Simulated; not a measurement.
Values are calculated unless marked as measured or tabulated.
Problem. Valence configurations of Lr+ (all share [Rn]). Level of theory: scalar-relativistic Kohn-Sham, r2SCAN, spin-polarised, spherical densities, finite nucleus; open shells are filled with parallel spins first (spin-orbit coupling, left out, can overturn this in heavy ions); meta-GGA in the generalised Kohn-Sham scheme; Fermi nuclear charge, rms radius 5.95 fm (estimated from 0.836 A^(1/3) + 0.57 fm) (a radial shooting solver on a logarithmic mesh with Libxc functionals). Order these by energy: 5f14 7s2; 5f12 6d2 7s2; 5f12 7s2 7p2; 5f14 7p2; 5f13 7s2 7p1; 5f14 6d1 7s1; 5f14 6d0.5 7s1 7p0.5; 5f14 7s1 7p1; 5f14 7s1.5 7p0.5; 5f12 6d2.5 7s1.5.

Solution. From the lowest, in eV above it: 5f14 7s2 0.000; 5f14 7s1.5 7p0.5 2.621; 5f14 6d1 7s1 2.660; 5f14 6d0.5 7s1 7p0.5 3.629; 5f14 7s1 7p1 4.687; 5f14 7p2 10.421; 5f13 7s2 7p1 17.533; 5f12 6d2 7s2 30.555; 5f12 6d2.5 7s1.5 30.765; 5f12 7s2 7p2 41.667. NIST lists [Rn] 5f14 7s2 as the ground configuration; this level of theory agrees among the configurations tried. The energies are those of spherical high-spin densities, not of single terms.

Cost: 10 timed runs behind this took 0.44 to 0.51 s of wall time each (median 0.5 s), on one thread (processor not recorded).
